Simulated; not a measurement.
Reaction (redistribution): `[AlH2][CH2][GaH2]` + `N[SiH](F)[O][SbH2]` → `[GaH2][O][SbH2]` + `N[SiH](F)[CH2][AlH2]`

Program: an electronic-structure code. Geometries: PBE0-D4/def2-TZVP. ΔE: electronic, gas phase. CCSD(T)/CBS is the MP2 limit (def2-TZVPP, def2-QZVPP) plus CCSD(T) − MP2 in def2-TZVPP, frozen cores. DFT in def2-TZVPP. Elements past krypton have def2 core potentials. For Ga, Sb outer-core shells are correlated without core-valence functions, which leaves a few kJ/mol of doubt a bond. Scalar relativity is left out up to krypton. One conformer a species, not always the lowest. Close contacts that the SMILES don't draw, and that count in the energies: Al···F 2.03 Å in `N[SiH](F)[CH2][AlH2]`.

```
             level  ΔE (kJ/mol)  difference from CCSD(T)/CBS
         r2SCAN-D4         18.3                         -7.9
           ωB97M-V         19.4                         -6.8
            B2PLYP         23.0                         -3.2
               PBE         14.8                        -11.4
            r2SCAN         18.4                         -7.8
              PBE0         20.8                         -5.4
     HF/def2-TZVPP         41.9                         15.7
    MP2/def2-TZVPP         23.1                         -3.1
SCS-MP2/def2-TZVPP         24.7                         -1.5
   CCSD/def2-TZVPP         28.4                          2.2
     HF/def2-QZVPP         41.6                         15.4
    MP2/def2-QZVPP         24.0                         -2.2
SCS-MP2/def2-QZVPP         25.5                         -0.7
      HF/CBS(def2)         41.6                         15.4
     MP2/CBS(def2)         24.9                         -1.3
    CCSD/CBS(def2)         30.2                          4.0
       CCSD(T)/CBS         26.2                            0
```

Largest T1 diagnostic among the species: 0.016.

In def2-TZVPP, CCSD(T) changes the Hartree–Fock value by −17.6 kJ/mol (the triples alone add −4.0 kJ/mol) and MP2 changes it by −18.8 kJ/mol. From PBE to PBE0 (25 % exact exchange), in def2-TZVPP and without D4, ΔE moves by +6.0 kJ/mol.

CCSD(T)/CBS has its own doubt, a few kJ/mol and more with outer-core shells, so smaller differences from it don't rank the levels.

Wall times of runs on species here (7 to 12 atoms): PBE0-D4/def2-TZVPP single point (4 runs), 1.3 to 3.9 s each; r2SCAN-D4/def2-TZVPP single point (4 runs), 1.8 to 6 s each; wB97M-V/def2-TZVPP single point (4 runs), 4.3 to 15 s each; MP2/def2-QZVPP single point (4 runs), 8.5 to 25 s each; CCSD(T)/def2-TZVPP single point (4 runs), 35 s to 5.7 min each; PBE0-D4/def2-TZVP vibrational analysis (3 runs), 72 s to 3.2 min each. They ran on 2 to 4 threads of various AMD EPYC, Arm Neoverse and Intel Xeon processors. The hosts were shared, and the program was a development build.
